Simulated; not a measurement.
The numbers below are computed, except where a source is named.
Task: Coulomb parameter of the 3d shell of neutral manganese in the model configuration [Ar] 3d6 4s1, as a second difference U = [E(n + 0.25) + E(n - 0.25) - 2 E(n)] / (0.25)^2 with all orbitals relaxed. "Bare": the charge of the atom changes with n. "Screened": the 4s shell takes up the change at fixed total charge, which measures U(3d,3d) + U(4s,4s) - 2 U(3d,4s). Code: a radial shooting solver on a logarithmic mesh with Libxc functionals. Model: Dirac Kohn-Sham, PBEsol, spin-unpolarised, spherical densities, point nucleus; open shells are shared between the two j in proportion to 2j + 1. Estimate both.

Result: U(bare) = 9.177 eV, U(screened by 4s) = 1.850 eV. The step up makes a negative ion, whose loosely bound charge lowers the bare value.

Run times: 5 timed runs behind this needed 0.11 to 0.31 s of wall time each (median 0.12 s), on one thread (processor not recorded).
